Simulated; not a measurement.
The numbers below are computed, except where a source is named.
Species: the curium ion Cm+. Configuration: [Rn] 5f7 7s2. Code: a radial shooting solver on a logarithmic mesh with Libxc functionals. Model: scalar-relativistic Kohn-Sham, r2SCAN, spin-unpolarised, spherical densities, finite nucleus; meta-GGA in the generalised Kohn-Sham scheme; Fermi nuclear charge, rms radius 5.8153 fm.

Radial electron density D(r) = 4 pi r^2 rho(r):

r (bohr),D(r) (e/bohr)
0.0005249,11.96
0.0007229,18.30
0.0009876,27.24
0.00136,40.09
0.001858,56.85
0.002559,78.28
0.003496,101.7
0.004814,124.2
0.006576,138.4
0.009056,139.3
0.01237,129.0
0.01704,123.2
0.02328,142.2
0.03206,179.6
0.04379,188.7
0.06031,158.4
0.08239,159.5
0.1135,185.6
0.155,141.9
0.2135,119.2
0.2916,134.2
0.4016,76.54
0.5531,46.10
0.7556,38.61
1.041,21.55
1.422,12.46
1.958,5.439
2.674,1.833
3.683,0.7914
5.032,0.2420
6.929,0.02417
9.466,0.0006274

D(r) has 4 maxima, at r = 0.00784, 0.0398, 0.112, 0.274 bohr, and minima at 0.0161, 0.0702, 0.195 bohr, inside which lie 1.82, 10.78, 30.14 electrons.

Timing: the calculation behind this took 0.16 s of wall time on one thread (processor not recorded).
